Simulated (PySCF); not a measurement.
Er(amd)3 at several levels of theory

Computed with PySCF 2.14.0 (density fitting, no spin-orbit coupling) at the geometry relaxed with B3LYP:

```xyz
19
Er(amd)3 (singlet in the valence; each metal's 4f electrons, 11 of them, lie in its core potential, out of spins and levels)
Er    0.0000    0.0000    0.0000
N     2.0950   -0.4243    1.0534
N     2.0950    0.4243   -1.0534
C     2.7779    0.0000    0.0000
H     3.8874    0.0000    0.0000
H     2.6588   -0.7371    1.8362
H     2.6588    0.7371   -1.8362
N    -0.6800    2.0264    1.0534
N    -1.4149    1.6022   -1.0534
C    -1.3889    2.4057    0.0000
H    -1.9437    3.3666    0.0000
H    -0.6911    2.6711    1.8362
H    -1.9677    1.9340   -1.8362
N    -1.4149   -1.6022    1.0534
N    -0.6800   -2.0264   -1.0534
C    -1.3889   -2.4057    0.0000
H    -1.9437   -3.3666    0.0000
H    -1.9677   -1.9340    1.8362
H    -0.6910   -2.6711   -1.8362
```

| level | basis | state | HOMO (eV) | gap (eV) | charge on Er1 (e) | population of f-type functions on Er1 (polarisation alone where 4f lies in the core) | dipole about the centre of mass (D) | largest force component (eV/Å) |
| --- | --- | --- | --- | --- | --- | --- | --- | --- |
| B3LYP | Er lcecp-1-SVP with ECP57, N def2-SVP, C def2-SVP, H def2-SVP | singlet | -5.78 | 6.06 | 0.88 | 0.05 | 0.00 | 0.01 |
| r2SCAN | the same | singlet | -5.09 | 4.79 | 0.98 | 0.05 | 0.00 | 0.16 |

In the lcecp rows the 4f levels are missing from HOMO and gap, and the state counts the valence alone.

Charges are Mulliken's, which hang on the basis. The relaxation used the grid (50, 194), these runs (75, 302) or, all-electron (x2c bases, spin-free X2C Hamiltonian), (99, 590).

**Question.** A further run in the first row's basis gives HOMO (eV) -7.32, gap (eV) 8.99, charge on Er1 (e) 0.90, population of f-type functions on Er1 (polarisation alone where 4f lies in the core) 0.05, dipole about the centre of mass (D) 0.00, largest force component (eV/Å) 0.30. Which level was it?
A. CAM-B3LYP
B. BLYP
C. HF

**Answer.** A. The others give HOMO -4.65 eV (BLYP); -8.88 eV (HF).

In the first row's basis the gap widens with exact exchange: 4.3 to 4.8 eV for BLYP, r2SCAN (none); 6.1 eV for B3LYP (a fixed share); 9.0 to 12.2 eV for CAM-B3LYP, Hartree–Fock (rising or full at long range).

An lcecp potential fixes the number of 4f electrons, so in runs with it no electron can move into or out of that shell.

Cost: 5 timed runs behind this (inputs of 19 atoms) took 8.2 to 28 s of wall time each (median 20 s), on 4 threads of Intel Xeon Platinum 8488C (Sapphire Rapids). The hosts were shared with other jobs.
